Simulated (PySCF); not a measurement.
# `FB[Si@H]([C@H]1C(C)=C1)C`, C5H10BFSi

Geometry (Å), atoms numbered from 1 in this order:
```xyz
18

C     2.395   -0.018    0.948
C     1.635   -0.428   -0.235
C     1.354   -1.232   -1.210
C     0.468   -0.004   -1.104
Si   -1.338   -0.104   -0.508
C    -1.904    1.703   -0.264
B    -1.439   -1.183    1.146
F    -1.609   -2.488    1.069
H     1.763   -0.109    1.834
H     3.280   -0.639    1.077
H     2.696    1.025    0.857
H     1.528   -2.112   -1.776
H     0.672    0.795   -1.820
H    -2.132   -0.638   -1.639
H    -1.762    2.283   -1.170
H    -2.956    1.759   -0.001
H    -1.343    2.190    0.529
H    -1.317   -0.795    2.255
```

Method used: TDDFT LC-wPBE/def2-SVPD circular dichroism and optical rotation, one conformer, gas phase (PySCF). Geometry: GFN2-xTB.

The molecule is flexible and this is one conformer; a measurement averages over conformers.

(1) Draw the ECD and absorption spectra from the lowest 8 states, each a Gaussian of half-width 0.25 eV at 1/e height.

## Answers

(1) 
| E (eV) | λ (nm) | Δε (L mol⁻¹ cm⁻¹) | ε (L mol⁻¹ cm⁻¹) |
| --- | --- | --- | --- |
| 4.11 | 302 | -0.15 | 18.2 |
| 4.21 | 295 | -0.63 | 76.9 |
| 4.31 | 288 | -1.92 | 236 |
| 4.41 | 281 | -4.28 | 524 |
| 4.51 | 275 | -6.92 | 847 |
| 4.61 | 269 | -8.13 | 995 |
| 4.71 | 263 | -6.94 | 850 |
| 4.81 | 258 | -4.38 | 538 |
| 4.91 | 253 | -2.38 | 300 |
| 5.01 | 247 | -2.15 | 292 |
| 5.11 | 243 | -3.84 | 541 |
| 5.21 | 238 | -6.53 | 927 |
| 5.31 | 234 | -8.19 | 1200 |
| 5.41 | 229 | -6.90 | 1200 |
| 5.51 | 225 | -1.87 | 1150 |
| 5.61 | 221 | +6.95 | 1520 |
| 5.71 | 217 | +18.59 | 2490 |
| 5.81 | 213 | +28.77 | 3540 |
| 5.91 | 210 | +31.28 | 3800 |
| 6.01 | 206 | +24.49 | 2980 |
| 6.11 | 203 | +13.66 | 1710 |
| 6.21 | 200 | +4.78 | 761 |
| 6.31 | 196 | -0.29 | 368 |
| 6.41 | 193 | -2.22 | 367 |
| 6.51 | 190 | -1.48 | 522 |
| 6.61 | 188 | +1.10 | 649 |
| 6.71 | 185 | +3.52 | 643 |
| 6.81 | 182 | +4.49 | 525 |
| 6.91 | 179 | +5.29 | 466 |
| 7.01 | 177 | +8.35 | 669 |
| 7.11 | 174 | +14.03 | 1190 |
| 7.21 | 172 | +19.19 | 1800 |
| 7.31 | 170 | +20.08 | 2150 |

Δε uses R in velocity form, ε uses f in length form. Only the states computed contribute, so the short-wavelength end is incomplete.

The PySCF run behind this (18 atoms in its input) needed 1.9 min of wall time on one thread of Arm Neoverse V1, with a peak memory of 0.98 GiB. The host was shared, so the time is rough.
